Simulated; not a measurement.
Born–Oppenheimer molecular dynamics of CH11BSi3 (16 atoms, charge 0, multiplicity 1). It starts from a relaxed structure.

Level of theory: RKS PBE-D4/STO-3G.

```yaml
ensemble: NVT, Langevin thermostat
time_step: 1 fs
steps_asked: 152
set_temperature: 1000 K
friction: 0.001 /fs
masses: H 2.014 u
seed: 601649
```

Frames 1 fs apart, positions in Å, forces in eV/Å.

Velocities at 120.0 fs (Å/ps):

```
B 8.00 3.84 -2.81
C 13.08 2.14 2.72
Si 1.52 1.70 -3.26
Si 2.83 3.66 2.83
Si -5.05 -3.80 -3.04
H 3.60 -18.27 14.50
H -0.16 -4.53 -16.28
H -7.54 -5.07 -24.66
H -4.61 9.90 0.38
H -22.94 -12.47 -19.36
H 3.01 4.26 -18.43
H -12.82 6.30 -3.45
H 12.61 -2.15 0.44
H -12.80 3.29 -23.95
H -18.44 -0.45 -7.36
H 0.46 1.63 -27.75
```

```xyz
16
Properties=species:S:1:pos:R:3:forces:R:3 time_fs=120.0 energy_less_start_eV=1.450 T=416
B -0.975 -1.034 -1.044 -0.50 -1.08 1.32
C 0.411 -0.447 -1.174 1.14 -0.30 0.40
Si 1.807 -1.197 -0.276 -0.75 -1.46 3.18
Si 0.015 1.310 -0.581 -0.84 -0.09 -1.34
Si -1.244 1.708 1.230 -0.33 -4.32 1.62
H -1.207 -1.409 0.112 -0.40 0.38 -1.45
H -1.797 -1.088 -1.925 0.48 0.01 0.57
H 0.934 -0.432 -2.126 -0.95 0.99 -1.49
H 2.102 -2.401 -0.989 0.17 -0.80 0.08
H 3.013 -0.503 -0.180 1.32 1.30 -0.50
H 1.490 -1.327 1.188 0.05 -0.48 -1.05
H 1.237 2.050 -0.540 0.63 0.44 -0.19
H -0.752 1.499 -1.814 -0.05 1.49 0.35
H -0.742 0.998 2.549 -0.57 1.12 -2.05
H -1.497 3.025 1.530 -0.15 2.35 0.31
H -2.569 1.079 0.933 0.75 0.46 0.25
16
Properties=species:S:1:pos:R:3:forces:R:3 time_fs=121.0 energy_less_start_eV=1.406 T=432
B -0.967 -1.031 -1.047 -0.73 -1.31 1.48
C 0.424 -0.445 -1.171 0.90 -0.16 -0.38
Si 1.808 -1.195 -0.278 -1.18 -1.75 2.87
Si 0.018 1.313 -0.578 -0.96 -0.28 -1.34
Si -1.249 1.703 1.228 -0.47 -3.70 1.26
H -1.204 -1.427 0.123 -0.31 0.56 -1.83
H -1.796 -1.092 -1.940 0.74 0.07 0.84
H 0.924 -0.434 -2.154 -1.10 0.98 -0.77
H 2.098 -2.393 -0.989 0.21 -0.98 0.00
H 2.993 -0.512 -0.201 2.03 1.70 -0.43
H 1.492 -1.323 1.167 -0.01 -0.50 -0.69
H 1.226 2.057 -0.544 0.87 0.58 -0.16
H -0.739 1.501 -1.812 -0.13 1.49 0.27
H -0.757 1.004 2.519 -0.45 0.92 -1.65
H -1.516 3.030 1.524 -0.07 2.00 0.25
H -2.567 1.082 0.907 0.67 0.38 0.28
16
Properties=species:S:1:pos:R:3:forces:R:3 time_fs=122.0 energy_less_start_eV=1.307 T=472
B -0.960 -1.029 -1.048 -0.83 -1.43 1.51
C 0.437 -0.444 -1.168 0.55 0.00 -1.19
Si 1.809 -1.194 -0.280 -1.23 -1.96 2.39
Si 0.021 1.317 -0.576 -0.95 -0.40 -1.30
Si -1.254 1.698 1.225 -0.66 -2.65 0.75
H -1.202 -1.444 0.126 -0.24 0.68 -2.00
H -1.793 -1.096 -1.951 0.90 0.12 1.02
H 0.909 -0.432 -2.186 -1.19 0.94 0.00
H 2.095 -2.392 -0.989 0.22 -1.03 -0.01
H 2.981 -0.512 -0.225 2.42 1.91 -0.37
H 1.495 -1.322 1.144 -0.09 -0.52 -0.22
H 1.220 2.067 -0.549 1.00 0.65 -0.12
H -0.727 1.511 -1.808 -0.22 1.45 0.17
H -0.773 1.013 2.481 -0.25 0.60 -1.04
H -1.536 3.043 1.519 0.06 1.39 0.13
H -2.563 1.089 0.882 0.53 0.27 0.29
16
Properties=species:S:1:pos:R:3:forces:R:3 time_fs=123.0 energy_less_start_eV=1.175 T=550
B -0.953 -1.029 -1.047 -0.79 -1.43 1.40
C 0.451 -0.443 -1.167 0.02 0.19 -1.90
Si 1.810 -1.194 -0.280 -0.76 -1.98 1.78
Si 0.024 1.320 -0.575 -0.81 -0.42 -1.22
Si -1.260 1.691 1.224 -0.91 -1.31 0.02
H -1.203 -1.457 0.119 -0.20 0.71 -1.97
H -1.786 -1.098 -1.958 0.99 0.15 1.11
H 0.888 -0.425 -2.217 -1.17 0.86 0.67
H 2.091 -2.396 -0.988 0.22 -0.99 0.02
H 2.981 -0.504 -0.251 2.34 1.81 -0.33
H 1.497 -1.324 1.121 -0.18 -0.52 0.32
H 1.218 2.079 -0.555 0.97 0.62 -0.08
H -0.715 1.529 -1.803 -0.31 1.39 0.07
H -0.789 1.025 2.437 0.04 0.14 -0.16
H -1.556 3.062 1.516 0.23 0.65 0.00
H -2.557 1.096 0.860 0.32 0.13 0.29
16
Properties=species:S:1:pos:R:3:forces:R:3 time_fs=124.0 energy_less_start_eV=1.059 T=597
B -0.948 -1.031 -1.046 -0.59 -1.30 1.15
C 0.464 -0.442 -1.166 -0.65 0.38 -2.44
Si 1.810 -1.194 -0.280 0.19 -1.81 1.03
Si 0.026 1.323 -0.574 -0.55 -0.35 -1.15
Si -1.265 1.684 1.222 -1.18 0.16 -0.94
H -1.204 -1.467 0.103 -0.19 0.66 -1.72
H -1.776 -1.100 -1.960 0.98 0.17 1.11
H 0.862 -0.415 -2.245 -1.04 0.77 1.18
H 2.089 -2.406 -0.985 0.19 -0.84 0.10
H 2.992 -0.486 -0.279 1.80 1.44 -0.27
H 1.498 -1.328 1.097 -0.29 -0.52 0.92
H 1.220 2.095 -0.562 0.83 0.51 -0.04
H -0.705 1.553 -1.797 -0.37 1.30 -0.01
H -0.805 1.039 2.391 0.42 -0.46 0.94
H -1.576 3.083 1.512 0.40 -0.07 -0.11
H -2.548 1.104 0.837 0.05 -0.04 0.26
16
Properties=species:S:1:pos:R:3:forces:R:3 time_fs=125.0 energy_less_start_eV=1.001 T=601
B -0.943 -1.035 -1.043 -0.23 -1.05 0.80
C 0.477 -0.440 -1.167 -1.38 0.54 -2.74
Si 1.810 -1.195 -0.280 1.34 -1.57 0.25
Si 0.028 1.326 -0.573 -0.23 -0.18 -1.11
Si -1.271 1.678 1.220 -1.40 1.57 -1.94
H -1.205 -1.474 0.079 -0.23 0.52 -1.26
H -1.761 -1.101 -1.956 0.87 0.18 0.99
H 0.830 -0.401 -2.267 -0.81 0.66 1.47
H 2.088 -2.421 -0.983 0.15 -0.59 0.23
H 3.011 -0.463 -0.307 1.04 0.90 -0.19
H 1.499 -1.333 1.078 -0.38 -0.51 1.46
H 1.226 2.114 -0.569 0.58 0.32 0.01
H -0.697 1.584 -1.792 -0.41 1.18 -0.05
H -0.820 1.051 2.352 0.82 -1.08 2.07
H -1.594 3.103 1.506 0.55 -0.67 -0.20
H -2.539 1.113 0.816 -0.26 -0.22 0.21
16
Properties=species:S:1:pos:R:3:forces:R:3 time_fs=126.0 energy_less_start_eV=0.992 T=603
B -0.938 -1.039 -1.040 0.24 -0.69 0.38
C 0.488 -0.438 -1.170 -2.07 0.65 -2.75
Si 1.811 -1.197 -0.279 2.42 -1.29 -0.39
Si 0.030 1.328 -0.573 0.11 0.07 -1.14
Si -1.277 1.671 1.218 -1.46 2.72 -2.71
H -1.208 -1.477 0.050 -0.31 0.29 -0.62
H -1.743 -1.102 -1.947 0.65 0.17 0.73
H 0.795 -0.386 -2.280 -0.52 0.55 1.52
H 2.087 -2.438 -0.979 0.10 -0.31 0.36
H 3.035 -0.435 -0.337 0.23 0.32 -0.06
H 1.498 -1.339 1.067 -0.43 -0.47 1.78
H 1.235 2.135 -0.576 0.26 0.07 0.07
H -0.690 1.619 -1.788 -0.40 1.03 -0.03
H -0.831 1.057 2.323 1.13 -1.57 2.96
H -1.609 3.120 1.498 0.66 -1.14 -0.25
H -2.529 1.122 0.796 -0.60 -0.41 0.14
16
Properties=species:S:1:pos:R:3:forces:R:3 time_fs=127.0 energy_less_start_eV=0.988 T=609
B -0.932 -1.044 -1.036 0.78 -0.26 -0.08
C 0.498 -0.435 -1.175 -2.66 0.70 -2.48
Si 1.812 -1.199 -0.277 3.25 -1.01 -0.81
Si 0.033 1.330 -0.573 0.40 0.36 -1.21
Si -1.284 1.666 1.214 -1.30 3.40 -2.98
H -1.212 -1.478 0.019 -0.41 -0.01 0.18
H -1.721 -1.101 -1.933 0.33 0.15 0.35
H 0.757 -0.368 -2.285 -0.19 0.45 1.34
H 2.086 -2.458 -0.972 0.06 -0.05 0.47
H 3.059 -0.406 -0.366 -0.48 -0.22 0.09
H 1.495 -1.347 1.065 -0.42 -0.41 1.83
H 1.244 2.155 -0.584 -0.04 -0.18 0.13
H -0.686 1.658 -1.785 -0.35 0.86 0.06
H -0.837 1.057 2.309 1.23 -1.76 3.33
H -1.621 3.133 1.488 0.73 -1.46 -0.27
H -2.522 1.130 0.777 -0.92 -0.58 0.06
16
Properties=species:S:1:pos:R:3:forces:R:3 time_fs=128.0 energy_less_start_eV=0.960 T=610
B -0.925 -1.049 -1.033 1.34 0.20 -0.53
C 0.505 -0.432 -1.182 -3.09 0.69 -1.91
Si 1.815 -1.201 -0.276 3.74 -0.75 -0.98
Si 0.035 1.333 -0.573 0.58 0.64 -1.31
Si -1.291 1.661 1.210 -0.94 3.52 -2.69
H -1.220 -1.477 -0.012 -0.53 -0.35 1.04
H -1.697 -1.100 -1.917 -0.06 0.13 -0.12
H 0.718 -0.348 -2.285 0.15 0.37 0.93
H 2.085 -2.476 -0.962 0.04 0.16 0.53
H 3.080 -0.380 -0.395 -1.01 -0.66 0.24
H 1.490 -1.357 1.071 -0.36 -0.30 1.61
H 1.252 2.176 -0.591 -0.28 -0.40 0.19
H -0.682 1.701 -1.782 -0.27 0.67 0.18
H -0.838 1.048 2.310 1.08 -1.62 3.07
H -1.629 3.138 1.476 0.76 -1.61 -0.25
H -2.518 1.135 0.757 -1.13 -0.69 0.01
16
Properties=species:S:1:pos:R:3:forces:R:3 time_fs=129.0 energy_less_start_eV=0.906 T=654
B -0.917 -1.053 -1.030 1.84 0.62 -0.87
C 0.509 -0.428 -1.190 -3.33 0.61 -1.12
Si 1.819 -1.204 -0.275 3.87 -0.50 -0.91
Si 0.037 1.335 -0.574 0.66 0.93 -1.40
Si -1.299 1.658 1.205 -0.49 3.10 -1.97
H -1.229 -1.477 -0.038 -0.65 -0.66 1.81
H -1.673 -1.098 -1.903 -0.46 0.10 -0.62
H 0.680 -0.326 -2.280 0.48 0.29 0.34
H 2.085 -2.493 -0.948 0.03 0.30 0.54
H 3.096 -0.356 -0.422 -1.37 -0.99 0.39
H 1.483 -1.369 1.085 -0.24 -0.17 1.15
H 1.258 2.194 -0.599 -0.46 -0.59 0.24
H -0.681 1.748 -1.778 -0.17 0.45 0.33
H -0.834 1.031 2.324 0.72 -1.18 2.28
H -1.634 3.136 1.461 0.74 -1.60 -0.21
H -2.519 1.135 0.736 -1.18 -0.72 0.02
16
Properties=species:S:1:pos:R:3:forces:R:3 time_fs=130.0 energy_less_start_eV=0.847 T=677
B -0.908 -1.057 -1.028 2.08 0.86 -0.95
C 0.511 -0.424 -1.198 -3.34 0.49 -0.20
Si 1.824 -1.208 -0.274 3.72 -0.27 -0.69
Si 0.040 1.338 -0.575 0.66 1.21 -1.48
Si -1.307 1.656 1.199 -0.08 2.26 -1.07
H -1.242 -1.479 -0.055 -0.68 -0.84 2.25
H -1.652 -1.095 -1.891 -0.78 0.08 -1.05
H 0.644 -0.301 -2.272 0.75 0.24 -0.35
H 2.084 -2.508 -0.931 0.03 0.37 0.51
H 3.106 -0.338 -0.449 -1.56 -1.21 0.51
H 1.475 -1.382 1.104 -0.08 -0.03 0.56
H 1.264 2.209 -0.604 -0.57 -0.73 0.30
H -0.680 1.797 -1.773 -0.06 0.22 0.47
H -0.827 1.008 2.349 0.25 -0.57 1.22
H -1.634 3.127 1.445 0.68 -1.43 -0.13
H -2.528 1.131 0.713 -1.02 -0.65 0.10
16
Properties=species:S:1:pos:R:3:forces:R:3 time_fs=131.0 energy_less_start_eV=0.797 T=690
B -0.897 -1.060 -1.026 1.87 0.82 -0.70
C 0.510 -0.420 -1.206 -3.11 0.35 0.66
Si 1.830 -1.212 -0.273 3.33 -0.03 -0.44
Si 0.043 1.341 -0.577 0.58 1.46 -1.49
Si -1.315 1.655 1.194 0.21 1.20 -0.27
H -1.258 -1.484 -0.061 -0.54 -0.80 2.15
H -1.637 -1.093 -1.885 -0.94 0.07 -1.28
H 0.613 -0.275 -2.266 0.97 0.20 -1.00
H 2.083 -2.521 -0.912 0.05 0.38 0.44
H 3.107 -0.326 -0.472 -1.60 -1.33 0.61
H 1.466 -1.394 1.124 0.09 0.11 0.00
H 1.266 2.221 -0.608 -0.62 -0.83 0.34
H -0.680 1.848 -1.765 0.04 -0.01 0.59
H -0.818 0.982 2.379 -0.21 0.02 0.18
H -1.632 3.110 1.429 0.58 -1.10 -0.04
H -2.541 1.124 0.690 -0.71 -0.52 0.23
```

Of the whole run (152 fs, mean temperature of the second half 581 K): The mean temperature of the second half is 42 % below the set value. A run of 0.15 ps of so small a system gives no equilibrium averages. Limits of this set-up: minimal basis.

Run time: 17 min on 1 thread of AMD EPYC (Zen 3), on a shared host, peak memory 0.1 GiB.
